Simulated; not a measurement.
Neutral palladium, configuration [Kr] 4d9.75 5p0.25 (fractional occupations, a model configuration).

All-electron calculation, scalar-relativistic Kohn-Sham, exchange-only PBE, spin-unpolarised, spherical densities, point nucleus. Program: a radial shooting solver on a logarithmic mesh with Libxc functionals.

Energy parts (hartree):
total: -5043.45748
kinetic: 5233.60896
electron-nucleus: -12188.88586
Hartree: 2053.21235
exchange: -141.39292

Orbitals (lengths in bohr, moments of r in powers of bohr; r(90%) holds 90 % of the orbital's charge):
[
 {"orbital": "1s", "occ.": "2", "eigenvalue (hartree)": "-888.1714", "r(90%)": "0.0571", "<1/r>": "48.24"},
 {"orbital": "2s", "occ.": "2", "eigenvalue (hartree)": "-129.6935", "r(90%)": "0.214", "<1/r>": "10.94"},
 {"orbital": "2p", "occ.": "6", "eigenvalue (hartree)": "-116.2822", "r(90%)": "0.196", "<1/r>": "10.58"},
 {"orbital": "3s", "occ.": "2", "eigenvalue (hartree)": "-23.39205", "r(90%)": "0.559", "<1/r>": "3.826"},
 {"orbital": "3p", "occ.": "6", "eigenvalue (hartree)": "-18.98487", "r(90%)": "0.570", "<1/r>": "3.645"},
 {"orbital": "3d", "occ.": "10", "eigenvalue (hartree)": "-11.98445", "r(90%)": "0.567", "<1/r>": "3.418"},
 {"orbital": "4s", "occ.": "2", "eigenvalue (hartree)": "-3.15841", "r(90%)": "1.38", "<1/r>": "1.456"},
 {"orbital": "4p", "occ.": "6", "eigenvalue (hartree)": "-1.90265", "r(90%)": "1.55", "<1/r>": "1.301"},
 {"orbital": "4d", "occ.": "9.75", "eigenvalue (hartree)": "-0.16509", "r(90%)": "2.63", "<1/r>": "0.8872"},
 {"orbital": "5s", "occ.": "0", "eigenvalue (hartree)": "-0.13281", "r(90%)": "5.41", "<1/r>": "0.3706"},
 {"orbital": "5p", "occ.": "0.25", "eigenvalue (hartree)": "-0.02521", "r(90%)": "11.2", "<1/r>": "0.1973"}
]

The highest occupied level is 5p at -0.686 eV. The configuration is held as typed, so some empty levels lie below it. Summed over all electrons, <r^2> = 57.68 bohr^2, which gives a Langevin (diamagnetic) susceptibility term of -45.7 x 10^-6 cm^3/mol. The density falls to 0.001 e/bohr^3 at r = 4.15 bohr.

Time and hardware: the calculation behind this needed 0.2 s (wall time) on one thread (processor not recorded).
